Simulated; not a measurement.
Input file:

```yaml
crystal:
  periodic: [false, false, false]
  atoms:
    - { symbol: Ta, position_ang: [0.0, 0.0, 0.0] }
    - { symbol: O, position_ang: [2.37, 0.0, 0.0] }
    - { symbol: H, position_ang: [2.7071, -0.5308, 0.7903] }
    - { symbol: Cl, position_ang: [0.0, 0.0, 2.47] }
    - { symbol: "N", position_ang: [0.0, 0.0, -2.16] }
    - { symbol: H, position_ang: [-0.6116, -0.6845, -2.69] }
    - { symbol: H, position_ang: [0.6116, 0.6845, -2.69] }
    - { symbol: Cl, position_ang: [-1.235, 2.139, 0.0] }
    - { symbol: Cl, position_ang: [-1.235, -2.139, 0.0] }
    - { symbol: Br, position_ang: [0.9302, 2.3057, 1.5878] }
    - { symbol: H, position_ang: [2.1856, 1.1033, 0.7598] }
basis:
  gaussian: { orbitals: def2-SVP }
hamiltonian:
  xc: pbe
relax:
  f_tol: 0.15
  max_steps: 25
  restrain:
    - { distance: [0, 9], at: 3.85, k: 30.0 }
    - { distance: [10, 1], at: 2.21, k: 30.0 }
    - { distance: [0, 1], at: 2.02, k: 30.0 }
    - { distance: [10, 9], at: 1.55, k: 30.0 }
```

Launched with:

```bash
$ dft run input.yaml --threads 4 --pin off --max-ram 5120MiB --backend cpu --events-out ev --progress --plain --runs-dir out
```

Hardware: 4 threads of Intel(R) Xeon(R) 6975P-C (Granite Rapids), on a shared host.

**Question.** Roughly how long does this run take, and how much memory?

**Answer.** 41 s, with a peak of 0.31 GiB, for 19 ionic steps.
